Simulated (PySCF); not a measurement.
Cl3HSeSi. Atoms are numbered in the order given.

```xyz
6

Cl    -0.9006    -1.2346    -1.6471
Si     0.0093    -0.4257     0.0000
Cl    -0.9006    -1.2346     1.6471
Cl     1.9889    -0.9368     0.0000
Se    -0.0528     1.8245     0.0000
H     -1.5257     1.8303     0.0000
```

The structure is a stationary point at PBE0-D3(BJ)/def2-SVP. This is a generated structure with no PubChem entry under its InChIKey; it may be hypothetical. One conformer was computed; it need not be the lowest.

Level of theory: PBE/def2-TZVP (PySCF).

ESP charges are fitted to the potential on shells at 1.4 to 2.0 van der Waals radii. Atomic charges (e):

| atom | Löwdin | ESP fit | IAO | meta-Löwdin | Mulliken |
|---|---|---|---|---|---|
| Cl1 | 0.28 | 0.00 | ? | -0.25 | -0.16 |
| Si2 | -1.06 | -0.15 | ? | 0.81 | 0.51 |
| Cl3 | 0.28 | 0.00 | ? | -0.25 | -0.16 |
| Cl4 | 0.29 | 0.06 | ? | -0.24 | -0.16 |
| Se5 | 0.15 | -0.07 | ? | -0.17 | -0.17 |
| H6 | 0.07 | 0.16 | ? | 0.09 | 0.14 |

Q: Fill in the missing entries. (An estimate is asked for; the answer gives what the named calculation found.)

A: 
- Cl1, IAO: -0.27
- Si2, IAO: 0.90
- Cl3, IAO: -0.27
- Cl4, IAO: -0.27
- Se5, IAO: -0.17
- H6, IAO: 0.08

Computed Mayer and Wiberg (Löwdin basis) orders of the bonds:
| bond | Mayer | Wiberg |
|---|---|---|
| Cl1–Si2 | 1.22 | 1.88 |
| Si2–Cl3 | 1.22 | 1.88 |
| Si2–Cl4 | 1.22 | 1.88 |
| Si2–Se5 | 1.20 | 1.66 |
| Se5–H6 | 0.93 | 1.00 |
